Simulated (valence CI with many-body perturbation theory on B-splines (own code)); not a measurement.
**Cf92+: electric-dipole lines**

Level of theory: valence CI with perturbative core correlation (CI+MBPT): four valence electrons over a frozen Dirac-Fock core [He], radial functions for each j: 11 s, 11 p, 10 d, 8 f, 5 g, 2 h, with the one-electron correlation potential Σ1, the two-electron term Σ2, the three-electron term Σ3, Breit, model QED; selected CI, second order for the rest, scaled by the run's own slope (own B-spline code, finite nucleus).

No measured spectrum was set against this ion. As an estimate, large intervals hold to a few tenths of a per cent, small ones and those within an open d or f shell to about a per cent. Among the levels kept, up to 990 cm⁻¹ of a level comes from second order outside the variational space, and about a tenth of that is noise between levels of different J, which matters for small intervals.

Lines 201 to 250 of 583 in falling wavelength, among levels below 2249.0 Ry, chosen from the strongest by gf and those to the six lowest levels. Wavelengths and rates use the calculated energies. Electric multipoles are in the length gauge, E1 and E2 with the static RPA response of the core. Weak lines are less certain than strong ones. Lines between different terms over intervals too small for the method are left out, as are lines whose strength nearly cancels. The highest levels of a list are the least certain.

Levels are named by their leading jj configuration (3d3/2^4 stands for four electrons in 3d with j = 3/2), which in mixed levels can hold well under half, so a name can repeat and another be missing. Letters in brackets count levels of one name in rising energy.

```csv
λ vac (Å),Upper,Lower,A (s⁻¹),S (a.u.) with core polarisation,S without
2.133,(2s^2 2p1/2 4f5/2) J=3,(2s^2 2p1/2 3d5/2) J=3,5.39e+13,1.81e-03,1.81e-03
2.133,(2s 2p1/2^2 4f5/2) J=3,(2s 2p1/2^2 3d5/2) J=3,5.73e+13,1.92e-03,1.92e-03
2.116,(2s 2p1/2^2 4f7/2) J=3,(2s 2p1/2^2 3d5/2) J=2,9.43e+14,3.09e-02,3.09e-02
2.112,(2s^2 2p1/2 4f7/2) J=3,(2s^2 2p1/2 3d5/2) J=2,6.35e+14,2.07e-02,2.07e-02
2.110,(2s^2 2p1/2 4f7/2) J=4,(2s^2 2p1/2 3d5/2) J=3,8.79e+14,3.67e-02,3.67e-02
2.110,(2s^2 2p1/2 4f7/2) J=3,(2s^2 2p1/2 3d5/2) J=3,4.36e+13,1.41e-03,1.41e-03
2.109,(2s 2p1/2^2 4f7/2) J=4,(2s 2p1/2^2 3d5/2) J=3,9.42e+14,3.92e-02,3.92e-02
2.108,(2s 2p1/2^2 4f7/2) J=3,(2s 2p1/2^2 3d5/2) J=3,5.66e+13,1.83e-03,1.83e-03
2.105,(2s 2p1/2 2p3/2 3d5/2) J=4 [a],(2s^2 2p1/2 3d5/2) J=3,2.24e+13,9.29e-04,9.29e-04
2.099,(2s^2 2p1/2 4f7/2) J=3,(2s 2p1/2^2 3p3/2) J=2,2.13e+14,6.82e-03,6.82e-03
2.093,(2s 2p1/2 2p3/2^2) J=2 [a],(2s^2 2p1/2 2p3/2) J=2,7.94e+11,1.80e-05,1.80e-05
2.087,(2s 2p1/2 2p3/2^2) J=2 [a],(2s^2 2p1/2 2p3/2) J=1,5.96e+13,1.34e-03,1.34e-03
2.077,(2s 2p1/2 2p3/2^2) J=3,(2s^2 2p1/2 2p3/2) J=2,5.78e+13,1.79e-03,1.79e-03
2.056,(2p1/2^2 2p3/2^2) J=2,(2s 2p1/2^2 2p3/2) J=1,1.76e+14,3.78e-03,3.78e-03
2.055,(2s 2p3/2^3) J=2,(2s^2 2p3/2^2) J=2,1.83e+14,3.91e-03,3.92e-03
2.054,(2p1/2 2p3/2^3) J=1,(2s 2p1/2 2p3/2^2) J=1 [b],6.10e+13,7.83e-04,7.84e-04
2.052,(2p1/2 2p3/2^3) J=1,(2s 2p1/2 2p3/2^2) J=2 [b],5.02e+13,6.43e-04,6.43e-04
2.051,(2p1/2 2p3/2^3) J=1,(2s 2p1/2 2p3/2^2) J=1 [a],2.73e+14,3.48e-03,3.49e-03
2.049,(2p1/2 2p3/2^3) J=2,(2s 2p1/2 2p3/2^2) J=1 [b],7.15e+13,1.52e-03,1.52e-03
2.047,(2p1/2 2p3/2^3) J=2,(2s 2p1/2 2p3/2^2) J=2 [b],3.35e+14,7.09e-03,7.10e-03
2.046,(2p1/2^2 2p3/2 3s) J=1,(2s 2p1/2^2 3s) J=0,1.27e+14,1.62e-03,1.62e-03
2.046,(2p1/2 2p3/2^3) J=2,(2s 2p1/2 2p3/2^2) J=1 [a],5.11e+13,1.08e-03,1.08e-03
2.044,(2s^2 2p3/2 3d5/2) J=2,(2s^2 2p1/2 3p3/2) J=1,6.37e+13,1.34e-03,1.34e-03
2.044,(2s 2p1/2 2p3/2 3p3/2) J=3 [c],(2s^2 2p1/2 3p3/2) J=2,2.11e+14,6.22e-03,6.23e-03
2.044,(2s^2 2p3/2 3d5/2) J=2,(2s^2 2p1/2 3p3/2) J=2,3.70e+13,7.79e-04,7.80e-04
2.044,(2s 2p1/2 2p3/2 3d3/2) J=1 [c],(2s^2 2p1/2 3d3/2) J=1,3.92e+13,4.96e-04,4.97e-04
2.044,(2p1/2^2 2p3/2 3p3/2) J=1,(2s 2p1/2^2 3p3/2) J=1,1.30e+14,1.64e-03,1.64e-03
2.044,(2s 2p3/2^3) J=1,(2s^2 2p3/2^2) J=0,1.20e+14,1.51e-03,1.51e-03
2.043,(2s 2p1/2 2p3/2 3p3/2) J=2 [c],(2s^2 2p1/2 3p3/2) J=1,1.65e+14,3.48e-03,3.48e-03
2.042,(2p1/2^2 2p3/2 3d5/2) J=2,(2s 2p1/2^2 3d5/2) J=2,1.40e+14,2.94e-03,2.94e-03
2.042,(2p3/2^4) J=0,(2s 2p3/2^3) J=1,7.40e+14,3.11e-03,3.12e-03
2.042,(2s 2p1/2^2 4d3/2) J=2,(2s^2 2p1/2 3d5/2) J=2,6.73e+13,1.41e-03,1.42e-03
2.042,(2s 2p1/2 2p3/2 3d5/2) J=4 [c],(2s^2 2p1/2 3d5/2) J=3,3.72e+14,1.41e-02,1.41e-02
2.042,(2s 2p1/2 2p3/2 3d5/2) J=3 [c],(2s^2 2p1/2 3d5/2) J=2,3.09e+14,9.08e-03,9.09e-03
2.042,(2p1/2^2 2p3/2 3p3/2) J=3,(2s 2p1/2^2 3p3/2) J=2,2.21e+14,6.51e-03,6.52e-03
2.040,(2p1/2^2 2p3/2 3d5/2) J=4,(2s 2p1/2^2 3d5/2) J=3,2.69e+14,1.02e-02,1.02e-02
2.040,(2p1/2 2p3/2^3) J=1,(2s 2p1/2 2p3/2^2) J=0,6.04e+13,7.60e-04,7.60e-04
2.040,(2s 2p1/2 2p3/2 3d3/2) J=2 [d],(2s^2 2p1/2 3d3/2) J=1,5.31e+13,1.11e-03,1.11e-03
2.040,(2s 2p1/2 2p3/2 3d3/2) J=3 [c],(2s^2 2p1/2 3d3/2) J=2,6.75e+13,1.98e-03,1.98e-03
2.039,(2s 2p1/2 2p3/2 3d5/2) J=3 [c],(2s^2 2p1/2 3d5/2) J=3,1.85e+13,5.43e-04,5.43e-04
2.039,(2p1/2^2 2p3/2 3d3/2) J=2,(2s 2p1/2^2 3d3/2) J=2,1.09e+14,2.28e-03,2.29e-03
2.039,(2s 2p1/2 2p3/2 3d3/2) J=2 [c],(2s^2 2p1/2 3d3/2) J=2,2.19e+14,4.57e-03,4.57e-03
2.038,(2s 2p1/2 2p3/2 3p1/2) J=1 [b],(2s^2 2p1/2 3p1/2) J=1,2.53e+14,3.17e-03,3.17e-03
2.038,(2s 2p1/2 2p3/2 3p1/2) J=2 [c],(2s^2 2p1/2 3p1/2) J=1,2.33e+14,4.86e-03,4.86e-03
2.038,(2s 2p1/2 2p3/2 3p1/2) J=0,(2s^2 2p1/2 3p1/2) J=1,2.58e+14,1.08e-03,1.08e-03
2.038,(2s 2p1/2 2p3/2 3s) J=1 [b],(2s^2 2p1/2 3s) J=1,1.86e+14,2.33e-03,2.33e-03
2.037,(2p1/2^2 2p3/2 3d3/2) J=2,(2s 2p1/2^2 3d3/2) J=1,4.24e+13,8.84e-04,8.85e-04
2.037,(2s 2p1/2 2p3/2 3d3/2) J=1 [d],(2s^2 2p1/2 3d3/2) J=1,2.03e+14,2.54e-03,2.54e-03
2.037,(2s 2p1/2 2p3/2 3d5/2) J=2 [c],(2s^2 2p1/2 3d5/2) J=3,3.92e+13,8.19e-04,8.20e-04
2.037,(2p1/2^2 2p3/2 3d3/2) J=3,(2s 2p1/2^2 3d3/2) J=2,3.35e+13,9.79e-04,9.81e-04
```

Timing: the run behind this needed 94 s of wall time on one thread of Arm Neoverse V1. The host was shared with other jobs.
